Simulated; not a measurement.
The numbers below are computed, except where a source is named.
Species: Re4+. Configuration: [Xe] 4f14 5d3.

Code: a radial shooting solver on a logarithmic mesh with Libxc functionals. Model: Dirac Kohn-Sham, XLYP, spin-unpolarised, spherical densities, finite nucleus; open shells fill j = l - 1/2 first; Fermi nuclear charge, rms radius 5.3698 fm.

Energy parts (Ry):
total: -33427.1870
kinetic: 37784.7440
electron-nucleus: -83375.1172
Hartree: 12830.1955
exchange-correlation: -667.0094

Orbitals (lengths in bohr, moments of r in powers of bohr):
| orbital | occ. | eigenvalue (Ry) | <r^4> | <r^2> | small-component weight |
|---|---|---|---|---|---|
| 1s1/2 | 2 | -5261.658 | 5.460e-07 | 0.0004480 | 8.02e-02 |
| 2s1/2 | 2 | -914.3897 | 0.00008125 | 0.006818 | 1.82e-02 |
| 2p1/2 | 2 | -875.3070 | 0.00004878 | 0.004858 | 1.83e-02 |
| 2p3/2 | 4 | -769.4537 | 0.00007192 | 0.006056 | 1.65e-02 |
| 3s1/2 | 2 | -214.1704 | 0.002992 | 0.04448 | 6.01e-03 |
| 3p1/2 | 2 | -196.6762 | 0.002633 | 0.04075 | 5.96e-03 |
| 3p3/2 | 4 | -173.6894 | 0.003509 | 0.04730 | 5.43e-03 |
| 3d3/2 | 4 | -144.2268 | 0.002371 | 0.03658 | 5.32e-03 |
| 3d5/2 | 6 | -139.2364 | 0.002587 | 0.03838 | 5.17e-03 |
| 4s1/2 | 2 | -47.24767 | 0.06979 | 0.2193 | 1.99e-03 |
| 4p1/2 | 2 | -39.94136 | 0.07590 | 0.2256 | 1.90e-03 |
| 4p3/2 | 4 | -34.57620 | 0.1011 | 0.2605 | 1.70e-03 |
| 4d3/2 | 4 | -22.56303 | 0.1282 | 0.2822 | 1.50e-03 |
| 4d5/2 | 6 | -21.57174 | 0.1402 | 0.2952 | 1.45e-03 |
| 4f5/2 | 6 | -6.44746 | 0.3734 | 0.4088 | 1.05e-03 |
| 4f7/2 | 8 | -6.26230 | 0.3985 | 0.4215 | 1.03e-03 |
| 5s1/2 | 2 | -9.46258 | 2.057 | 1.189 | 4.63e-04 |
| 5p1/2 | 2 | -7.22785 | 3.019 | 1.419 | 3.89e-04 |
| 5p3/2 | 4 | -6.39152 | 4.147 | 1.663 | 3.36e-04 |
| 5d3/2 | 3 | -3.40037 | 13.65 | 2.900 | 1.94e-04 |
| 5d5/2 | 0 | -3.31072 | 15.00 | 3.044 | 1.85e-04 |
| 6s1/2 | 0 | -2.92629 | 58.40 | 6.457 | 9.91e-05 |
| 6p1/2 | 0 | -2.37167 | 95.29 | 8.248 | 7.98e-05 |
| 6p3/2 | 0 | -2.22719 | 118.6 | 9.235 | 7.34e-05 |

The highest occupied level is 5d3/2 at -46.264 eV. The density falls to 0.001 e/bohr^3 at r = 3.18 bohr. The electron density at the nucleus is 1.547e+06 e/bohr^3.

Timing: the run behind this took 0.25 s (wall time) on one thread (processor not recorded).
